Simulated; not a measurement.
Results of a calculation; reference values are marked as such.
Species: Fl. Configuration: [Rn] 5f14 6d10 7s1.5 7p2 7d0.5 (fractional occupations, a model configuration). Code: a radial shooting solver on a logarithmic mesh with Libxc functionals. Model: Dirac Kohn-Sham, Wu-Cohen GGA, spin-unpolarised, spherical densities, finite nucleus; open shells are shared between the two j in proportion to 2j + 1; Fermi nuclear charge, rms radius 6.1 fm (estimated from 0.836 A^(1/3) + 0.57 fm).

Normalised radial functions P(r) = r R(r) (large component), r in bohr:

r           6d3/2
0.001903   0.0004
0.003305   0.0014
0.00574    0.0046
0.00997    0.0154
0.01718    0.0480
0.02983    0.1289
0.05181    0.2386
0.08998    0.1529
0.155     -0.2631
0.2692    -0.0873
0.4676     0.4857
0.812     -0.4456
1.41      -0.9209
2.43      -0.3682
4.22      -0.0421
7.329     -0.0008
12.73     0.0000
21.93     0.0000
38.08     0.0000

6d3/2: eigenvalue -22.887 eV, 3 radial nodes at r = 0.112, 0.286, 0.666 bohr, <r> = 1.48 bohr, 90 % of the charge inside 2.19 bohr.

Cost: the run behind this took 0.74 s of wall time on one thread (processor not recorded).
